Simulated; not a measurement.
`Cl[SiH2][ZnH]` + `BNC` → `BN(C)[SiH2]Cl` + `[ZnH2]`  (cleavage of the Si–Zn bond)

Gas-phase electronic energies from the program, PBE0-D4/def2-TZVP geometries. CBS: MP2 limit from def2 TZ/QZ plus the TZ coupled-cluster correction, frozen cores. Functionals use def2-TZVPP. B3LYP here is the variant with VWN-RPA as its local correlation; programs differ in this. HSE06 is defined as in plane-wave codes. Scalar relativity is left out up to krypton. One conformer a species, not always the lowest.

| level | ΔE (kcal/mol) | difference from CCSD(T)/CBS |
| --- | --- | --- |
| BLYP-D4 | -6.0 | 1.1 |
| r2SCAN-D4 | -6.0 | 1.1 |
| B3LYP-D4 | -6.4 | 0.7 |
| BHLYP-D4 | -7.7 | -0.6 |
| CAM-B3LYP-D4 | -7.6 | -0.5 |
| PBE | -1.3 | 5.8 |
| B3LYP | -3.7 | 3.4 |
| HSE06 | -2.6 | 4.5 |
| LC-ωPBE | -5.0 | 2.1 |
| CCSD(T)/def2-SVP | -5.0 | 2.1 |
| HF/def2-TZVPP | -7.2 | -0.1 |
| MP2/def2-TZVPP | -10.0 | -2.9 |
| SCS-MP2/def2-TZVPP | -9.5 | -2.4 |
| MP2/def2-QZVPP | -9.4 | -2.3 |
| SCS-MP2/def2-QZVPP | -9.0 | -1.9 |
| CCSD/CBS(def2) | -6.8 | 0.3 |
| CCSD(T)/CBS | -7.1 | 0 |

What do rigid-rotor, harmonic-oscillator terms from PBE0-D4/def2-TZVP frequencies (298.15 K, 1 bar) make of the CCSD(T)/CBS value? (Best estimate.)

The calculation gave: ΔZPE = -2.5 kcal/mol, ΔH = -9.4 kcal/mol, ΔS = -34 J/(mol·K), ΔG = -7.0 kcal/mol.

Largest T1 diagnostic among the species: 0.016.

Leaving LDA and LC-ωPBE aside and taking each functional with its dispersion term where it has one, the values, not all of them listed here, spread over 4.6 kcal/mol, from BHLYP-D4 to PBE-D4. LDA lies −3.4 kcal/mol from PBE without D4. From BLYP to BHLYP (50 % exact exchange), in def2-TZVPP and without D4, ΔE moves by −3.5 kcal/mol.

CCSD(T)/CBS has its own doubt, a few kJ/mol, so smaller differences from it don't rank the levels.

Wall times of runs on species here (3 to 12 atoms): BLYP-D4/def2-TZVPP single point (4 runs), 0.7 to 2.5 s each on 2 to 4 threads; LC-wPBE/def2-TZVPP single point (4 runs), 0.85 to 3.2 s each on 2 to 4 threads; r2SCAN-D4/def2-TZVPP single point (4 runs), 1.4 to 4.9 s each on 2 to 4 threads; CCSD(T)/def2-TZVPP single point (2 runs), 10 s to 2 min each on 4 threads. They ran on various AMD EPYC, Arm Neoverse and Intel Xeon processors (where recorded). Some hosts were shared with other jobs. The program was a development build.
